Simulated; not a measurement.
Results of a calculation; reference values are marked as such.
Coulomb parameter of the 5f shell of neutral einsteinium in the model configuration [Rn] 5f10 6d1 7s2, as a second difference U = [E(n + 0.25) + E(n - 0.25) - 2 E(n)] / (0.25)^2 with all orbitals relaxed. "Bare": the charge of the atom changes with n. "Screened": the 6d shell takes up the change at fixed total charge, which measures U(5f,5f) + U(6d,6d) - 2 U(5f,6d). Code: a radial shooting solver on a logarithmic mesh with Libxc functionals. Model: scalar-relativistic Kohn-Sham, r2SCAN, spin-unpolarised, spherical densities, finite nucleus; meta-GGA in the generalised Kohn-Sham scheme; Fermi nuclear charge, rms radius 5.85 fm (estimated from 0.836 A^(1/3) + 0.57 fm).

case,configuration,E - E(n) (eV)
start,[Rn] 5f10 6d1 7s2,0.000
bare +0.25,[Rn] 5f10.25 6d1 7s2,-1.981
bare -0.25,[Rn] 5f9.75 6d1 7s2,2.668
screened +0.25,[Rn] 5f10.25 6d0.75 7s2,-1.807
screened -0.25,[Rn] 5f9.75 6d1.25 7s2,2.019

U(bare) = 11.003 eV, U(screened by 6d) = 3.385 eV, against the Slater integral F0(5f,5f) = 22.498 eV with frozen orbitals. The step up makes a negative ion, whose loosely bound charge lowers the bare value.

Timing: 5 timed runs behind this took 0.22 to 0.32 s of wall time each (median 0.22 s), on one thread (processor not recorded).
